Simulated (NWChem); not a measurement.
Molecule: C₅H₄O; SMILES C#CC1=COC1

```xyz
10

C     -0.0064    -2.7342     0.0000
C      0.0397    -1.5190     0.0000
C      0.0566    -0.1163     0.0000
C      0.9593     0.8924     0.0000
O      0.1008     1.9473     0.0000
C     -0.9848     0.9813     0.0000
H     -0.0390    -3.8078     0.0000
H      2.0422     1.0346     0.0000
H     -1.5980     1.0847    -0.9076
H     -1.5980     1.0847     0.9076
```
Atoms are numbered in this order, from 1.

All runs: NWChem. Medium grid unless said otherwise, to which SCAN and Minnesota functionals are sensitive. Coordinates come from a PBE0/def2-SVP optimisation.

### Question
Among these, which level gives the lowest value of “highest occupied level (eV)”?
A. BLYP/def2-TZVP
B. B3LYP/def2-TZVP
C. Hartree-Fock/def2-TZVP
D. PBE/def2-TZVP

### Answer
C, Hartree-Fock/def2-TZVP. Values: Hartree-Fock/def2-TZVP -8.73; B3LYP/def2-TZVP -6.18; PBE/def2-TZVP -5.30; BLYP/def2-TZVP -5.15
